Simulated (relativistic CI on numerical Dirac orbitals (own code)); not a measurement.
# One change at a time: Am³⁶⁺

Base calculation: Dirac-Coulomb-Breit CI, KLI orbitals optimised for each configuration, a model potential for QED, unscaled Slater integrals.

Configurations in the expansion (outside the closed core [Ar] 3d10): 4s²4p⁶4d¹⁰4f¹³, 4s²4p⁶4d¹⁰4f¹²5s, 4s²4p⁶4d⁹4f¹⁴, 4s²4p⁶4d¹⁰4f¹¹5s², 4s²4p⁶4d¹⁰4f¹²5p, 4s²4p⁶4d¹⁰4f¹¹5s5p, 4s²4p⁵4d¹⁰4f¹⁴, 4s²4p⁶4d¹⁰4f¹²5d, 4s²4p⁶4d¹⁰4f¹¹5p², 4s²4p⁶4d¹⁰4f¹¹5s5d, 4s²4p⁶4d⁹4f¹²5s², 4s4p⁶4d¹⁰4f¹⁴, 4s²4p⁶4d⁸4f¹⁴5s, 4s²4p⁶4d⁹4f¹³5p, 4s²4p⁶4d¹⁰4f¹²6s, 4s²4p⁶4d¹⁰4f¹²5g. Levels of other configurations are missing.

Variants: (1) one mean potential for all configurations. Shifts of the energy above 4s²4p⁶4d¹⁰4f¹³ ²F°7/2, in eV, for the lowest level and the first level of each name with at least 55 % of one term (blank where a level changes its place among those of its configuration and J or its character, or is not in the variant):

| Level | Base | Δ(1) |
| --- | --- | --- |
| 4s²4p⁶4d¹⁰4f¹³ ²F°7/2 | 0.000 | 0.000 |
| 4s²4p⁶4d¹⁰4f¹³ ²F°5/2 | 14.115 | -0.039 |
| 4s²4p⁶4d¹⁰4f¹²5s ⁴H13/2 | 209.640 | +0.200 |
| 4s²4p⁶4d¹⁰4f¹²5s ²H11/2 | 211.297 | +0.217 |
| 4s²4p⁶4d¹⁰4f¹²5s ⁴F9/2 | 211.629 | +0.187 |
| 4s²4p⁶4d¹⁰4f¹²5s ⁴H9/2 | 223.828 | +0.295 |
| 4s²4p⁶4d¹⁰4f¹²5s ⁴H11/2 | 223.906 | +0.299 |
| 4s²4p⁶4d¹⁰4f¹²5s ⁴F7/2 | 225.469 | +0.279 |
| 4s²4p⁶4d¹⁰4f¹²5s ⁴F5/2 | 226.599 | +0.282 |
| 4s²4p⁶4d¹⁰4f¹²5s ²F7/2 | 226.885 | +0.294 |
| 4s²4p⁶4d¹⁰4f¹²5s ⁴P5/2 | 231.621 | +0.257 |
| 4s²4p⁶4d¹⁰4f¹²5s ²I13/2 | 233.474 | +0.241 |
| 4s²4p⁶4d¹⁰4f¹²5s ²I11/2 | 233.555 | +0.243 |
| 4s²4p⁶4d¹⁰4f¹²5s ⁴P3/2 | 235.150 | +0.232 |
| 4s²4p⁶4d¹⁰4f¹²5s ²P1/2 | 236.394 | +0.241 |
| 4s²4p⁶4d¹⁰4f¹²5s ⁴H7/2 | 238.586 | +0.377 |
| 4s²4p⁶4d¹⁰4f¹²5s ²S1/2 | 257.559 | +0.255 |
| 4s²4p⁶4d¹⁰4f¹²5p ⁴G°11/2 | 285.973 | +0.187 |
| 4s²4p⁶4d¹⁰4f¹²5p ²K°13/2 | 309.403 | +0.228 |
| 4s²4p⁶4d¹⁰4f¹²5p ²H°11/2 | 310.153 | +0.237 |
| 4s²4p⁶4d¹⁰4f¹²5p ⁴I°15/2 | 381.460 | +0.401 |
| 4s²4p⁶4d⁹4f¹⁴ ²D5/2 | 381.589 | -0.002 |

At this charge energies of transitions that change n are usually good to better than 1 %, and those within a shell (Δn = 0) to a few per cent. Terms inside the open d or f shell come out too wide with unscaled integrals, by 10 to 20 % near the neutral atom and by less at high charge.

Ionisation energy from one configuration of each of the two ions, the ground ones as tabulated or assumed: base 1573.71 eV. The NIST ASD value (theoretical) is 1490 ± 70 eV. The gap of more than 2 % comes from missing correlation, or from a tabulated value that is itself an estimate.

LS names give the leading component of a level, which can be under half, so a name can repeat, a term be missing and a line seem to break the LS rules.

Of two timed runs behind this, the shorter needed 1.6 s of wall time and the longer 2.3 s, on one thread (processor not recorded).
